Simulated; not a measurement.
Dy8+, configuration [Kr] 4d10 4f6 5s2 5p4 (not the ground configuration). Calculated with a radial shooting solver on a logarithmic mesh with Libxc functionals: scalar-relativistic Kohn-Sham, BLYP, spin-polarised, spherical densities, finite nucleus; open shells are filled with parallel spins first (spin-orbit coupling, left out, can overturn this in heavy ions); Fermi nuclear charge, rms radius 5.2218 fm.

Normalised radial functions P(r) = r R(r), r in bohr:

```
   r/bohr * 4d down, o 4f down (the largest magnitude, 1.39, reaches the edge; | marks zero, & curves that meet)
 0.001499                             &
 0.001967                             &
 0.002582                             &
 0.003389                             &
 0.004449                             &
 0.005839                             &
 0.007726                             &
  0.01014                             &
  0.01331                             &
  0.01747                             &
  0.02293                             o*
   0.0301                             o *
  0.03951                             o  *
  0.05186                             o    *
  0.06808                             |o       *
  0.08936                             |o           *
   0.1173                             |  o            *
    0.154                             |     o         *
   0.2021                             |         &
   0.2652                           * |              o
   0.3482            *                |                   o
    0.457  *                          |                      o
   0.6046  *                          |                      o
   0.7936          *                  |                  o
    1.042                   *         |            o
    1.367                          *  |       o
    1.795                            *|  o
    2.356                             *o
    3.092                             &
    4.059                             &
```

4d down: eigenvalue -291.17 eV, 1 radial node at r = 0.255 bohr, <r> = 0.596 bohr, 90 % of the charge inside 0.890 bohr. 4f down (empty): eigenvalue -136.26 eV, 0 radial nodes, <r> = 0.688 bohr, 90 % of the charge inside 1.11 bohr.

Timing: the calculation behind this took 0.23 s of wall time on one thread (processor not recorded).
